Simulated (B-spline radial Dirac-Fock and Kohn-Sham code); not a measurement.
**What relativity does to the binding energies of Ds⁹⁶⁺**

System: the Ds⁹⁶⁺ ion, configuration [Ne] 3s2 3p2 (predicted ground configuration).

Both columns are ΔSCF binding energies of the configuration average from an atomic code on a B-spline grid: non-relativistic Hartree-Fock with a point nucleus, and Dirac-Fock with a finite nucleus and the Coulomb interaction alone, averaged over the two j levels with weights 2j+1.

```
shell  Hartree-Fock (eV)  Dirac-Fock (eV)  shift (eV)  shift (%)
   1s           156387.1         193866.7   +37479.65     +23.97
   2s            36011.5          47275.3   +11263.76     +31.28
   2p            35387.4          39667.6    +4280.22     +12.10
   3s            15243.9          18781.1    +3537.18     +23.20
   3p            15034.6          16628.7    +1594.17     +10.60
```

Relativity binds 1s, 2s, 2p, 3s, 3p more strongly, among those listed most of all 2s in relative terms.

Values without a named source are computed, but for edge energies of neutral atoms, which are taken from tables.
